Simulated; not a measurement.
The numbers below are computed, except where a source is named.
Mt, configuration [Rn] 5f14 6d7 7s2 (a chosen configuration; the ground configuration is not known). Level of theory: scalar-relativistic Kohn-Sham, BLYP, spin-polarised, spherical densities, finite nucleus; open shells are filled with parallel spins first (spin-orbit coupling, left out, can overturn this in heavy ions); Fermi nuclear charge, rms radius 6.02 fm (estimated from 0.836 A^(1/3) + 0.57 fm) (a radial shooting solver on a logarithmic mesh with Libxc functionals).

Normalised radial functions P(r) = r R(r), r in bohr:

```
   r/bohr * 7s down, o 6d down (the largest magnitude, 0.762, reaches the edge; | marks zero, & curves that meet)
 0.000542                             o*
0.0007405                             o*
 0.001012                             o *
 0.001382                             o *
 0.001888                             o *
   0.0026                             o *
 0.003552                             o *
 0.004853                             o *
  0.00663                             o*
 0.009057                             o*
  0.01247                            *o
  0.01704                           * |o
  0.02328                          *  | o
   0.0318                          *  |  o
  0.04345                            *|    o
  0.05983                             | *   o
  0.08174                             |   * o
   0.1117                             | &
   0.1526                        o*   |
   0.2101                    o   *    |
    0.287                          o  | *
   0.3921                             |       &
   0.5357                             *            o
   0.7318                  *          |o
    1.008            o        *       |
    1.377  o                          |        *
    1.881   o                         |                     *
     2.57           o                 |                       *
    3.511                   o         |                *
    4.835                         o   |       *
    6.605                            o|  *
    9.023                             &
```

7s down: eigenvalue -7.401 eV, 6 radial nodes at r = 0.0108, 0.0471, 0.122, 0.264, 0.540, 1.18 bohr, <r> = 2.76 bohr, 90 % of the charge inside 4.09 bohr. 6d down: eigenvalue -4.941 eV, 3 radial nodes at r = 0.123, 0.315, 0.751 bohr, <r> = 2.03 bohr, 90 % of the charge inside 3.19 bohr.

Cost: the calculation behind this took 0.4 s on one thread (processor not recorded).
